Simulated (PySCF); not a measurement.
Stepwise substitution at one centre (In Br-N(CH3)2). All species are isolated molecules in the gas phase. One relaxed conformer stands for each flexible species; it need not be the lowest. Strings in code marks are SMILES.

Computed with M06-2X/def2-TZVP // B3LYP-D3(BJ)/def2-SVP (PySCF). Delta-SCF ions had no search for a lower state. 

```tsv
species	HOMO–LUMO gap (eV)	vertical ionisation energy (Delta-SCF) (eV)	S1 oscillator strength	LUMO (eV)
0 of 3 Br replaced by N(CH3)2 (`[Br][In]([Br])[Br]`)	7.54	11.04	0.000	-2.42
1 of 3 Br replaced by N(CH3)2 (`[Br][In]([Br])[N](C)C` (C–N–In–Br torsion 180°))	6.35	8.46	0.006	-1.54
2 of 3 Br replaced by N(CH3)2	6.52	7.92	0.020	-0.79
3 of 3 Br replaced by N(CH3)2 (`[N](C)(C)[In]([N](C)C)[N](C)C`)	6.60	7.56	0.033	-0.35
```
